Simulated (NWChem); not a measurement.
System meant: BH3OF2; SMILES of its parts FBF.O

The following NWChem deck was run.

```
start job
memory heap 200 mb stack 900 mb global 1100 mb
geometry units angstroms noautoz
  B     -0.471842    -0.313510     0.000000
  H     -1.688964    -0.270502     0.000000
  F      0.162308    -0.699050     1.151851
  F      0.162308    -0.699050    -1.151851
  O     -0.003833     1.434599     0.000000
  H      0.595088     1.462612     0.776945
  H      0.595088     1.462612    -0.776945
end
basis spherical
  * library def2-svp
end
dft
  xc xpbe96 cpbe96
  iterations 4
  mulliken
end
task dft energy
```

End of the output:

```
    Atom       Charge   Shell Charges
 -----------   ------   -------------------------------------------------------
    1 B    5     5.22   1.96  0.50  0.27  1.34  0.64  0.50
    2 H    1     1.08   0.65  0.39  0.03
    3 F    9     9.02   1.98  0.99  0.72  3.21  2.12  0.01
    4 F    9     9.02   1.98  0.99  0.72  3.21  2.12  0.01
    5 O    8     7.89   1.97  0.86  0.55  2.66  1.83  0.02
    6 H    1     0.88   0.54  0.17  0.17
    7 H    1     0.88   0.54  0.17  0.17

 center of mass
 --------------
 x =   0.00823122 y =   0.12103605 z =   0.00000000

 moments of inertia (a.u.)
 ------------------
         386.767585026870           0.000000000000           0.000000000000
           0.000000000000         209.486827780753           0.000000000000
           0.000000000000           0.000000000000         227.510625457497

     Multipole analysis of the density
     ---------------------------------

     L   x y z        total         alpha         beta         nuclear
     -   - - -        -----         -----         ----         -------
     0   0 0 0     -0.000000    -17.000000    -17.000000     34.000000

     1   1 0 0      0.733075      0.366537      0.366537      0.000000
     1   0 1 0     -1.272080     -0.636040     -0.636040      0.000000
     1   0 0 1      0.000000      0.000000      0.000000      0.000000

     2   2 0 0    -16.563840    -17.511862    -17.511862     18.459883
     2   1 1 0     -2.640385      0.674059      0.674059     -3.988504
     2   1 0 1      0.000000      0.000000      0.000000      0.000000
     2   0 2 0    -15.343369    -61.385412    -61.385412    107.427456
     2   0 1 1      0.000000      0.000000      0.000000      0.000000
     2   0 0 2    -17.247567    -53.420964    -53.420964     89.594362

 ------------------------------------------------------------------------
 dft energy failed                                                                                  0
 ------------------------------------------------------------------------
 ------------------------------------------------------------------------
  current input line :
    20: task dft energy
 ------------------------------------------------------------------------
 ------------------------------------------------------------------------
 This type of error is most commonly associated with calculations not reaching convergence criteria
 ------------------------------------------------------------------------
 For more information see the NWChem manual at https://nwchemgit.github.io

0:dft energy failed:Received an Error in Communication
```

Task: Can this run be used? If not, why, and what is the fix?

Result: The run did not converge; its last values are not results. Cause: the SCF was allowed too few iterations. This input runs:
```
start job
memory heap 200 mb stack 900 mb global 1100 mb
geometry units angstroms noautoz
  B     -0.471842    -0.313510     0.000000
  H     -1.688964    -0.270502     0.000000
  F      0.162308    -0.699050     1.151851
  F      0.162308    -0.699050    -1.151851
  O     -0.003833     1.434599     0.000000
  H      0.595088     1.462612     0.776945
  H      0.595088     1.462612    -0.776945
end
basis spherical
  B library def2-svp
  H library def2-svp
  F library def2-svp
  O library def2-svp
end
dft
  xc xpbe96 cpbe96
  iterations 150
  mulliken
end
task dft energy
```
It converges to -301.13658 Ha (PBE/def2-SVP).
